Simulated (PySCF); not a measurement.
Isomers of C5H12S2Si, mass 164.015 u with the commonest isotopes. Theory: PBE0/pcSseg-1 in PySCF (dipole) on a GFN2-xTB geometry, gas phase. One conformer each, none proved a minimum here; rigid rotors.

Task: Order these by dipole moment, smallest first.
A. `[SiH3:1][CH2:2][C@@H:3]1[CH2:4][CH2:5][S:6][S:7][CH2:8]1` with Si1–C2–C3–C4 -63°, C2–C3–C4–C5 174°, C3–C4–C5–S6 68°, C4–C5–S6–S7 -65°, C5–S6–S7–C8 59°
B. `[CH3:1][C@@H:2]1[SiH2:3][S:4][CH2:5][CH2:6][C@H:7]1[SH:8]` with C6–C7–S8–H 64°, C1–C2–Si3–S4 -172°, C2–Si3–S4–C5 44°, Si3–S4–C5–C6 -57°, S4–C5–C6–C7 75°
C. `[CH3:1][Si@H:2]([SH:3])[S:4][C:5]1([CH3:6])[CH2:7][CH2:8]1` with C1–Si2–S3–H -135°, C1–Si2–S4–C5 -48°, Si2–S4–C5–C6 -66°
D. `[CH3:1][S:2][C@@H:3]1[CH2:4][CH2:5][Si@@H:6]1[S:7][CH3:8]` with C1–S2–C3–C4 -69°, C5–Si6–S7–C8 -155°, S2–C3–C4–C5 -135°, C3–C4–C5–Si6 12°, C4–C5–Si6–S7 106°, S2–C3–Si6–C5 130°
E. `[CH3:1][S:2][CH2:3][C:4]1([SH:5])[CH2:6][SiH2:7][CH2:8]1` with C1–S2–C3–C4 173°, S2–C3–C4–S5 178°, C3–C4–S5–H 68°, C3–C4–C6–Si7 112°, C4–C6–Si7–C8 8°, C6–Si7–C8–C4 -8°, C3–C4–C8–Si7 -112°
F. `[CH3:1][CH:2]([CH3:3])[S:4][C@@H:5]1[CH2:6][Si@H:7]1[SH:8]` with C1–C2–S4–C5 -85°, C2–S4–C5–C6 -75°, C6–Si7–S8–H 112°
G. `[CH3:1][CH2:2][S:3][C@@H:4]1[CH2:5][Si@@H:6]1[S:7][CH3:8]` with C1–C2–S3–C4 64°, C2–S3–C4–C5 135°, C5–Si6–S7–C8 76°

Result: B (0.55 D), F (1.49 D), E (1.73 D), D (2.08 D), G (2.24 D), A (2.40 D), C (2.88 D).

Task: Order these by rotational constant B, largest first.
A. `[CH3:1][CH:2]([CH3:3])[S:4][C@@H:5]1[CH2:6][Si@H:7]1[SH:8]` with C1–C2–S4–C5 -85°, C2–S4–C5–C6 -75°, C6–Si7–S8–H 112°
B. `[CH3:1][C@@H:2]1[CH2:3][CH2:4][CH2:5][S:6][SiH2:7][S:8]1` with C1–C2–C3–C4 -174°, C2–C3–C4–C5 -63°, C3–C4–C5–S6 69°, C4–C5–S6–Si7 27°
C. `[CH3:1][C@@H:2]1[SiH2:3][S:4][CH2:5][CH2:6][C@H:7]1[SH:8]` with C6–C7–S8–H 64°, C1–C2–Si3–S4 -172°, C2–Si3–S4–C5 44°, Si3–S4–C5–C6 -57°, S4–C5–C6–C7 75°
D. `[CH3:1][CH2:2][S:3][C@@H:4]1[CH2:5][Si@@H:6]1[S:7][CH3:8]` with C1–C2–S3–C4 64°, C2–S3–C4–C5 135°, C5–Si6–S7–C8 76°
E. `[SiH3:1][CH2:2][C@@H:3]1[CH2:4][CH2:5][S:6][S:7][CH2:8]1` with Si1–C2–C3–C4 -63°, C2–C3–C4–C5 174°, C3–C4–C5–S6 68°, C4–C5–S6–S7 -65°, C5–S6–S7–C8 59°
F. `[CH3:1][S:2][CH2:3][C:4]1([SH:5])[CH2:6][SiH2:7][CH2:8]1` with C1–S2–C3–C4 173°, S2–C3–C4–S5 178°, C3–C4–S5–H 68°, C3–C4–C6–Si7 112°, C4–C6–Si7–C8 8°, C6–Si7–C8–C4 -8°, C3–C4–C8–Si7 -112°
G. `[CH3:1][Si@H:2]([SH:3])[S:4][C:5]1([CH3:6])[CH2:7][CH2:8]1` with C1–Si2–S3–H -135°, C1–Si2–S4–C5 -48°, Si2–S4–C5–C6 -66°

Result: B (1094 MHz), F (905.2 MHz), C (866.7 MHz), D (743.5 MHz), G (667.5 MHz), E (616.8 MHz), A (470.2 MHz).

Task: Order these by rotational constant C, smallest first.
A. `[SiH3:1][CH2:2][C@@H:3]1[CH2:4][CH2:5][S:6][S:7][CH2:8]1` with Si1–C2–C3–C4 -63°, C2–C3–C4–C5 174°, C3–C4–C5–S6 68°, C4–C5–S6–S7 -65°, C5–S6–S7–C8 59°
B. `[CH3:1][C@@H:2]1[CH2:3][CH2:4][CH2:5][S:6][SiH2:7][S:8]1` with C1–C2–C3–C4 -174°, C2–C3–C4–C5 -63°, C3–C4–C5–S6 69°, C4–C5–S6–Si7 27°
C. `[CH3:1][Si@H:2]([SH:3])[S:4][C:5]1([CH3:6])[CH2:7][CH2:8]1` with C1–Si2–S3–H -135°, C1–Si2–S4–C5 -48°, Si2–S4–C5–C6 -66°
D. `[CH3:1][CH:2]([CH3:3])[S:4][C@@H:5]1[CH2:6][Si@H:7]1[SH:8]` with C1–C2–S4–C5 -85°, C2–S4–C5–C6 -75°, C6–Si7–S8–H 112°
E. `[CH3:1][S:2][CH2:3][C:4]1([SH:5])[CH2:6][SiH2:7][CH2:8]1` with C1–S2–C3–C4 173°, S2–C3–C4–S5 178°, C3–C4–S5–H 68°, C3–C4–C6–Si7 112°, C4–C6–Si7–C8 8°, C6–Si7–C8–C4 -8°, C3–C4–C8–Si7 -112°

Result: D (455.3 MHz), A (531.5 MHz), C (620.9 MHz), E (637.8 MHz), B (810.9 MHz).

| SMILES | point group | Ia (u·Å²) | Ib (u·Å²) | Ic (u·Å²) | κ | μa (D) | μb (D) | μc (D) |
| --- | --- | --- | --- | --- | --- | --- | --- | --- |
| CSCC1(S)C[SiH2]C1 | C1 | 337.74 | 558.28 | 792.40 | -0.38 | 1.37 | 0.51 | 0.93 |
| C[C@@H]1[SiH2]SCC[C@H]1S | C1 | 268.52 | 583.08 | 805.85 | -0.62 | 0.49 | 0.25 | 0.03 |
| CCS[C@@H]1C[Si@@H]1SC | C1 | 279.97 | 679.71 | 788.83 | -0.82 | 1.84 | 0.32 | 1.25 |
| CC(C)S[C@@H]1C[Si@H]1S | C1 | 152.03 | 1074.72 | 1109.96 | -0.99 | 1.10 | 0.73 | 0.68 |
| C[C@@H]1CCCS[SiH2]S1 | C1 | 323.33 | 461.86 | 623.20 | -0.25 | 0.26 | 2.07 | 0.66 |
| C[Si@H](S)SC1(C)CC1 | C1 | 218.71 | 757.15 | 813.89 | -0.94 | 2.46 | 1.48 | 0.22 |
| CS[C@@H]1CC[Si@@H]1SC | C1 | 308.98 | 577.90 | 801.04 | -0.52 | 1.47 | 0.72 | 1.28 |
| [SiH3]C[C@@H]1CCSSC1 | C1 | 192.03 | 819.41 | 950.80 | -0.92 | 2.35 | 0.30 | 0.33 |

Run times: 8 timed runs behind this (PBE0/pcSseg-1 NMR shielding; inputs of 20 atoms) took 52 to 86 s of wall time each (median 84 s), on one thread of Arm Neoverse N1 or Arm Neoverse V1. The hosts were shared with other jobs, which can slow a run.
